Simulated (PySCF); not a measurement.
Ground-state electric properties of a mixed set of molecules.

All values: PBE0/def2-SVPD (PySCF) at PBE0-D3(BJ)/def2-SVP geometries, gas phase, one conformer each. Core orbitals are frozen in the response; Δα² is half the sum of the squared differences of the principal polarisabilities. The calculation is non-relativistic, for germanium too.

**Question.** Rank by HOMO–LUMO gap, lowest first.
A. `C1C[C@H]2C(=O)[C@@H]1CC2`
B. `B[NH][GeH2][CH2][GeH3]`
C. `C=COC(=O)CC(=C)C`
D. `O=C(C)OCCC`
E. `CC(=O)c1ccc(F)cc1`
F. `C(=C(C#C)C)=S`

**Answer.** F (3.78 eV), E (5.75 eV), A (6.48 eV), C (6.73 eV), B (7.97 eV), D (8.27 eV).

**Question.** Rank by HOMO energy, lowest first.
A. `CCCC(=O)OC`
B. `C#CC(C)=C=S`
C. `C=COC(=O)CC(=C)C`
D. `O=C1[C@H]2CC[C@@H]1CC2`
E. `CC(=O)c1ccc(F)cc1`

**Answer.** A (-8.05 eV), E (-7.53 eV), C (-7.32 eV), D (-6.85 eV), B (-6.25 eV).

**Question.** Rank by vertical ionisation energy (ΔSCF), highest first.
A. `O=C1[C@H]2CC[C@@H]1CC2`
B. `CCCC(=O)OC`
C. `B[NH][GeH2][CH2][GeH3]`
D. `C#CC(C)=C=S`

**Answer.** B (10.19 eV), C (9.90 eV), A (8.85 eV), D (8.11 eV).

All values together:

| SMILES | formula | μ (D) | HOMO (eV) | LUMO (eV) | α (Å³) | Δα (Å³) | electrons | α per electron (Å³) | ΔSCF removal energy (eV) |
| --- | --- | --- | --- | --- | --- | --- | --- | --- | --- |
| C#CC(C)=C=S | C5H4S | 1.05 | -6.25 | -2.47 | 13.00 | 10.84 | 50 | 0.260 | 8.11 |
| CC(=O)c1ccc(F)cc1 | C8H7FO | 2.52 | -7.53 | -1.78 | 14.31 | 9.50 | 72 | 0.199 | – |
| O=C1[C@H]2CC[C@@H]1CC2 | C7H10O | 3.20 | -6.85 | -0.37 | 11.46 | 0.72 | 60 | 0.191 | 8.85 |
| CCCC(=O)OC | C5H10O2 | 1.69 | -8.05 | 0.21 | 10.23 | 2.90 | 56 | 0.183 | 10.19 |
| O=C[C@]12CC[C@H](CC1)O2 | C7H10O2 | 3.25 | -7.56 | -0.98 | 12.17 | 2.70 | 68 | 0.179 | – |
| CCCOC(C)=O | C5H10O2 | 1.85 | -8.02 | 0.25 | 10.30 | 3.45 | 56 | 0.184 | 10.18 |
| B[NH][GeH2][CH2][GeH3] | CH10BGe2N | 1.66 | -8.14 | -0.17 | 14.36 | 2.52 | 92 | 0.156 | 9.90 |
| C=COC(=O)CC(=C)C | C7H10O2 | 1.57 | -7.32 | -0.59 | 14.18 | 7.54 | 68 | 0.208 | – |

Conformers: `[CH3:1][C:2](=[O:3])[c:4]1[cH:5][cH:6][c:7]([F:8])[cH:9][cH:10]1` with C1–C2–C4–C5 180°; `[CH3:1][CH2:2][CH2:3][C:4](=[O:5])[O:6][CH3:7]` with C1–C2–C3–C4 -69°, C2–C3–C4–O5 -20°, C3–C4–O6–C7 178°; `[O:1]=[CH:2][C@:3]12[CH2:4][CH2:5][C@H:6]([CH2:7][CH2:8]1)[O:9]2` with O1–C2–C3–C4 100°; `[CH3:1][CH2:2][CH2:3][O:4][C:5]([CH3:6])=[O:7]` with C1–C2–C3–O4 176°, C2–C3–O4–C5 84°, C3–O4–C5–C6 179°; `[BH2:1][NH:2][GeH2:3][CH2:4][GeH3:5]` with B1–N2–Ge3–C4 -44°, N2–Ge3–C4–Ge5 -50°; `[CH2:1]=[CH:2][O:3][C:4](=[O:5])[CH2:6][C:7](=[CH2:8])[CH3:9]` with C1–C2–O3–C4 180°, C2–O3–C4–O5 0°, O3–C4–C6–C7 -174°, C4–C6–C7–C8 114°.

A dash marks a removal energy that wasn't run or isn't settled.

**Question.** By how much does the ΔSCF value exceed −ε(HOMO) over the species that have both?

**Answer.** By 1.76 to 2.16 eV, 1.98 eV on average, over 5 species.

Cost: 8 timed runs behind this (TDDFT PBE0/def2-SVPD; inputs of 10 to 19 atoms) needed 54 s to 5.7 min of wall time each (median 3 min), on one thread (processor not recorded).
